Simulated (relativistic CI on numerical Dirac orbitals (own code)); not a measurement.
## Forbidden transitions in Ac⁵²⁺

These numbers are calculated, not measured: Dirac-Coulomb-Breit CI, separate exchange-only KLI orbitals for each configuration, model QED, unscaled Slater integrals (own radial code, finite nucleus).

CI space (outside the closed core [Ar] 3d10): 4s²4p⁶4d, 4s²4p⁶4f, 4s²4p⁵4d², 4s²4p⁵4d4f, 4s4p⁶4d², 4s4p⁶4d4f, 4s²4p⁶5s, 4s²4p⁶5p, 4s²4p⁶5d, 4p⁶4d²4f, 4s²4p⁵4d5s, 4s²4p⁶5f, 4s4p⁶4f5s, 4s²4p⁵4d5p, 4s²4p⁶5g, 4s²4p⁵4d5d, 4s4p⁶4d5s, 4p⁶4d³, 4p⁵4d⁴, 4p⁵4d³4f, 4p⁶4d4f², 4p⁶4f³, 4p⁵4d²4f², 4p⁵4d4f³, 4p⁶4f²5s, 4s4p⁶4f², 4s4p⁵4f³, 4s4p⁶4f5p, 4s4p⁵4f²5p, 4p⁶4f²5p. Double excitations out of closed p, d and f shells are left out; levels of such configurations are missing from the list, as are those of other unlisted configurations, and high levels can miss mixing partners. These lack a partner that the ground configuration has and come out too high: 4s²4p⁵4d5s, 4s²4p⁵4d5p, 4s²4p⁵4d5d, 4s²4p⁶5d, 4s²4p⁶5f.

| λ vac (nm) | Lower | Upper | Type | A (s⁻¹) | gf | Branching (%) |
| --- | --- | --- | --- | --- | --- | --- |
| 1.3657 | 4s²4p⁵4d² ⁴D°3/2 [3] | 4s²4p⁵4d5s ²F°7/2 [224] | E2 | 6.07e+08 | 1.36e-04 | 4.2 |
| 1.3681 | 4s²4p⁵4d² ⁴D°5/2 [8] | 4s²4p⁵4d5s ⁴F°9/2 [228] | E2 | 8.84e+08 | 2.48e-04 | 8.0 |
| 1.3730 | 4s²4p⁵4d² ⁴F°5/2 [5] | 4s²4p⁵4d5s ²F°7/2 [224] | E2 | 1.41e+09 | 3.18e-04 | 9.6 |
| 1.3741 | 4s²4p⁵4d² ⁴G°9/2 [9] | 4s²4p⁵4d5s ⁴F°9/2 [228] | E2 | 1.57e+09 | 4.44e-04 | 14.1 |
| 1.3749 | 4s²4p⁶4d ²D3/2 [1] | 4s²4p⁶5s ²S1/2 [179] | E2 | 5.54e+09 | 3.14e-04 | 32.9 |
| 1.3756 | 4s²4p⁵4d² ²G°7/2 [6] | 4s²4p⁵4d5s ²F°7/2 [224] | E2 | 2.48e+09 | 5.63e-04 | 17.0 |
| 1.3757 | 4s²4p⁵4d² ⁴F°7/2 [10] | 4s²4p⁵4d5s ⁴F°9/2 [228] | E2 | 1.60e+09 | 4.53e-04 | 14.4 |
| 1.3809 | 4s²4p⁵4d² ⁴P°5/2 [12] | 4s²4p⁵4d5s ⁴F°9/2 [228] | E2 | 5.77e+08 | 1.65e-04 | 5.2 |
| 1.3832 | 4s²4p⁵4d² ²H°11/2 [13] | 4s²4p⁵4d5s ⁴F°9/2 [228] | E2 | 1.47e+09 | 4.21e-04 | 13.2 |
| 1.3928 | 4s²4p⁵4d² ²P°3/2 [7] | 4s²4p⁵4d5s ²F°7/2 [224] | E2 | 8.06e+08 | 1.88e-04 | 5.5 |
| 1.4473 | 4s²4p⁵4d² ⁴G°9/2 [9] | 4s²4p⁵4d5s ²F°7/2 [224] | E2 | 1.22e+09 | 3.08e-04 | 8.4 |
| 1.4555 | 4s²4p⁶4f ²F°7/2 [23] | 4s²4p⁵4d5s ⁴F°9/2 [228] | E2 | 3.24e+08 | 1.03e-04 | 2.9 |
| 1.4563 | 4s²4p⁵4d² ⁴G°11/2 [24] | 4s²4p⁵4d5s ⁴F°9/2 [228] | E2 | 3.12e+09 | 9.91e-04 | 28.1 |
| 1.4574 | 4s²4p⁵4d² ²H°11/2 [13] | 4s²4p⁵4d5s ²F°7/2 [224] | E2 | 3.61e+09 | 9.18e-04 | 24.7 |
| 1.4577 | 4s²4p⁶4d ²D5/2 [2] | 4s²4p⁶5s ²S1/2 [179] | E2 | 7.75e+09 | 4.94e-04 | 46.0 |
| 1.4590 | 4s²4p⁵4d² ²G°7/2 [14] | 4s²4p⁵4d5s ²F°7/2 [224] | E2 | 8.78e+08 | 2.24e-04 | 6.0 |
| 1.4676 | 4s²4p⁵4d² ⁴F°9/2 [26] | 4s²4p⁵4d5s ⁴F°9/2 [228] | E2 | 6.05e+08 | 1.95e-04 | 5.4 |
| 1.4759 | 4s²4p⁵4d² ²G°9/2 [19] | 4s²4p⁵4d5s ²F°7/2 [224] | E2 | 8.76e+08 | 2.29e-04 | 6.0 |
| 1.8357 | 4s4p⁶4d² ⁴F5/2 [125] | 4p⁶4d³ ²H9/2 [291] | E2 | 9.51e+08 | 4.81e-04 | n/a |
| 1.8540 | 4s4p⁶4d² ²F5/2 [131] | 4p⁶4d³ ⁴F9/2 [309] | E2 | 8.70e+08 | 4.48e-04 | n/a |

Terms are leading LS components. Brackets give the number of a level in order of energy, since labels repeat. The list gives strong lines, with weight on those to low levels, among the lowest 400 of 8280 levels, so that lines to higher ones, which can be the strongest, are missing. Levels whose partners in the same complex of configurations lie outside the list can be far off, and so can their lines. Rates are taken at the computed energies, electric ones in the length gauge.

At this charge energies of transitions that change n are usually good to better than 1 %, and those within a shell (Δn = 0) to a few per cent.

LS names give the leading component of a level, which can be under half, so a name can repeat, a term be missing and a line seem to break the LS rules.

The calculation behind this took 17 s of wall time on one thread of Intel Xeon Platinum 8375C (Ice Lake). The host was shared, so the time is rough.
